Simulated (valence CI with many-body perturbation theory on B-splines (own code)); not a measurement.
Forbidden lines of Ra XXXIX

Calculated by relativistic CI+MBPT: four valence electrons over a frozen Dirac-Fock core [Kr] 4d10, radial functions for each j: 8 s, 8 p, 9 d, 9 f, 6 g, 3 h, 2 i, with the one-electron correlation potential Σ1, the two-electron term Σ2, the three-electron term Σ3, Breit, model QED; selected CI, second order for the rest (own B-spline code, finite nucleus).

The last digits are not significant, and no measured levels were compared; by estimate large intervals hold to a few tenths of a per cent, small ones and those within an open d or f shell to about a per cent. Core correlation moves these levels by up to 7200 cm⁻¹, and in measured spectra 5 to 20 % of such shifts remained as error; rates that hang on mixing are uncertain with them. Only levels of the ground parity were solved; by the run's estimate the other parity begins above the list, which can be wrong where configurations are misplaced.

Lines 1 to 50 of 120 in falling wavelength, among levels below 37.269 eV, chosen from the decays that carry over 1 % of a level's rate. Wavelengths and rates use the calculated energies. Electric multipoles are in the length gauge, E1 and E2 with the static RPA response of the core. S is in atomic units (e²a₀⁴ for E2 and M2, e²a₀⁶ for E3), for M1 in squared Bohr magnetons. Weak lines are less certain than strong ones. Lines between different terms over intervals too small for the method are left out, as are lines whose strength nearly cancels. Where a level lies close to another of its J and parity, the split of strength between their lines is uncertain.

Levels are named by their leading jj configuration (3d3/2^4 stands for four electrons in 3d with j = 3/2), which in mixed levels can hold well under half, so a name can repeat and another be missing. Letters in brackets count levels of one name in rising energy.

```
λ vac (nm)                      Upper                      Lower  Type   A (s⁻¹)  S (a.u.)
      1374        (4f5/2^3 4f7/2) J=8        (4f5/2^3 4f7/2) J=7    M1  4.68e+00  7.64e+00
     868.7        (4f5/2^3 4f7/2) J=7    (4f5/2^3 4f7/2) J=6 [a]    M1  3.60e+01  1.31e+01
     733.4  (4f5/2^2 4f7/2^2) J=0 [a]      (4f5/2^2 4f7/2^2) J=1    M1  8.74e+01  1.28e+00
     586.6    (4f5/2^3 4f7/2) J=3 [a]    (4f5/2^3 4f7/2) J=4 [a]    M1  1.01e+02  5.32e+00
     558.8  (4f5/2^2 4f7/2^2) J=3 [b]    (4f5/2^3 4f7/2) J=4 [c]    M1  6.66e+01  3.01e+00
     407.5    (4f5/2^3 4f7/2) J=2 [b]    (4f5/2^3 4f7/2) J=1 [a]    M1  6.00e+01  7.53e-01
     361.7              (4f5/2^4) J=0    (4f5/2^3 4f7/2) J=1 [a]    M1  5.44e-01  9.55e-04
     354.3  (4f5/2^2 4f7/2^2) J=5 [c]  (4f5/2^2 4f7/2^2) J=4 [a]    M1  3.44e+02  6.23e+00
     345.1    (4f5/2^3 4f7/2) J=4 [a]    (4f5/2^3 4f7/2) J=5 [a]    M1  2.22e+02  3.05e+00
     337.6      (4f5/2^2 4f7/2^2) J=9  (4f5/2^2 4f7/2^2) J=8 [a]    M1  2.18e+02  5.92e+00
     325.3    (4f5/2^3 4f7/2) J=6 [a]    (4f5/2^3 4f7/2) J=5 [a]    M1  1.09e+03  1.80e+01
     323.7  (4f5/2^2 4f7/2^2) J=5 [c]    (4f5/2^3 4f7/2) J=4 [c]    M1  2.90e+02  4.01e+00
     297.4  (4f5/2^2 4f7/2^2) J=0 [a]    (4f5/2^3 4f7/2) J=1 [b]    M1  2.00e+02  1.95e-01
     296.5  (4f5/2^2 4f7/2^2) J=5 [a]    (4f5/2^3 4f7/2) J=4 [b]    M1  5.26e+02  5.59e+00
     292.8  (4f5/2^2 4f7/2^2) J=2 [c]    (4f5/2^3 4f7/2) J=1 [b]    M1  6.80e+02  3.16e+00
     268.9  (4f5/2^2 4f7/2^2) J=5 [a]  (4f5/2^2 4f7/2^2) J=6 [a]    M1  1.27e+02  1.01e+00
     267.6  (4f5/2^2 4f7/2^2) J=5 [b]    (4f5/2^3 4f7/2) J=4 [b]    M1  4.13e+02  3.23e+00
     248.9    (4f5/2^3 4f7/2) J=4 [b]    (4f5/2^3 4f7/2) J=3 [b]    M1  1.37e+03  7.03e+00
     246.6  (4f5/2^2 4f7/2^2) J=8 [b]  (4f5/2^2 4f7/2^2) J=7 [a]    M1  6.42e+02  6.07e+00
     244.9  (4f5/2^2 4f7/2^2) J=5 [b]  (4f5/2^2 4f7/2^2) J=6 [a]    M1  1.14e+02  6.85e-01
     230.5              (4f5/2^4) J=2              (4f5/2^4) J=4    E2  3.34e-02  9.69e-03
     228.8  (4f5/2^2 4f7/2^2) J=3 [b]    (4f5/2^3 4f7/2) J=4 [b]    M1  1.52e+02  4.73e-01
     228.5    (4f5/2^3 4f7/2) J=5 [b]    (4f5/2^3 4f7/2) J=6 [a]    M1  2.18e+02  1.06e+00
     222.7    (4f5/2^3 4f7/2) J=4 [c]    (4f5/2^3 4f7/2) J=5 [b]    M1  4.80e+02  1.77e+00
     219.7    (4f5/2^3 4f7/2) J=5 [b]    (4f5/2^3 4f7/2) J=4 [a]    M1  1.07e+03  4.64e+00
     210.1    (4f5/2^3 4f7/2) J=4 [b]    (4f5/2^3 4f7/2) J=3 [a]    M1  6.71e+02  2.08e+00
     188.6    (4f5/2^3 4f7/2) J=1 [a]              (4f5/2^4) J=2    M1  3.73e+03  2.79e+00
     185.5    (4f5/2^3 4f7/2) J=1 [b]              (4f5/2^4) J=0    M1  4.76e+03  3.37e+00
     181.8  (4f5/2^2 4f7/2^2) J=4 [b]    (4f5/2^3 4f7/2) J=4 [b]    M1  6.84e+02  1.37e+00
     177.1  (4f5/2^2 4f7/2^2) J=5 [b]    (4f5/2^3 4f7/2) J=5 [b]    M1  2.82e+03  6.37e+00
     175.4    (4f5/2^3 4f7/2) J=1 [b]    (4f5/2^3 4f7/2) J=2 [b]    M1  2.91e+02  1.75e-01
     173.7    (4f5/2^3 4f7/2) J=6 [b]    (4f5/2^3 4f7/2) J=5 [b]    M1  5.33e+02  1.35e+00
     168.3  (4f5/2^2 4f7/2^2) J=6 [a]    (4f5/2^3 4f7/2) J=6 [a]    M1  1.96e+03  4.51e+00
     162.4  (4f5/2^2 4f7/2^2) J=7 [a]        (4f5/2^3 4f7/2) J=7    M1  4.01e+03  9.56e+00
     161.7    (4f5/2^3 4f7/2) J=5 [a]              (4f5/2^4) J=4    M1  1.02e+04  1.76e+01
     155.6  (4f5/2^2 4f7/2^2) J=8 [a]        (4f5/2^3 4f7/2) J=8    M1  6.37e+03  1.51e+01
     155.1    (4f5/2^3 4f7/2) J=3 [a]              (4f5/2^4) J=2    M1  1.27e+03  1.22e+00
     154.7    (4f5/2^3 4f7/2) J=4 [b]    (4f5/2^3 4f7/2) J=4 [a]    M1  9.59e+02  1.18e+00
     153.2  (4f5/2^2 4f7/2^2) J=6 [b]  (4f5/2^2 4f7/2^2) J=6 [a]    M1  7.87e+02  1.36e+00
     151.6    (4f5/2^3 4f7/2) J=4 [c]    (4f5/2^3 4f7/2) J=3 [b]    M1  4.31e+03  5.01e+00
     151.0  (4f5/2^2 4f7/2^2) J=2 [a]    (4f5/2^3 4f7/2) J=2 [b]    M1  1.50e+03  9.58e-01
     148.5    (4f5/2^3 4f7/2) J=2 [a]              (4f5/2^4) J=2    M1  4.25e+03  2.58e+00
     145.7  (4f5/2^2 4f7/2^2) J=4 [a]    (4f5/2^3 4f7/2) J=3 [b]    M1  5.33e+02  5.50e-01
     145.2  (4f5/2^2 4f7/2^2) J=3 [a]    (4f5/2^3 4f7/2) J=2 [b]    M1  5.55e+02  4.41e-01
     139.7  (4f5/2^2 4f7/2^2) J=8 [a]        (4f5/2^3 4f7/2) J=7    M1  3.15e+03  5.41e+00
     139.1  (4f5/2^2 4f7/2^2) J=2 [a]    (4f5/2^3 4f7/2) J=3 [b]    M1  2.93e+03  1.46e+00
     139.1    (4f5/2^3 4f7/2) J=3 [b]              (4f5/2^4) J=2    M1  9.73e+03  6.79e+00
     138.4  (4f5/2^2 4f7/2^2) J=2 [b]    (4f5/2^3 4f7/2) J=2 [b]    M1  5.56e+03  2.73e+00
     136.8  (4f5/2^2 4f7/2^2) J=7 [a]    (4f5/2^3 4f7/2) J=6 [a]    M1  8.22e+03  1.17e+01
     136.3    (4f5/2^3 4f7/2) J=4 [c]    (4f5/2^3 4f7/2) J=3 [a]    M1  8.18e+02  6.90e-01
```

Time and hardware: the run behind this took 4 min (wall time) on one thread of Intel Xeon Platinum 8488C (Sapphire Rapids). The host was shared with other jobs.
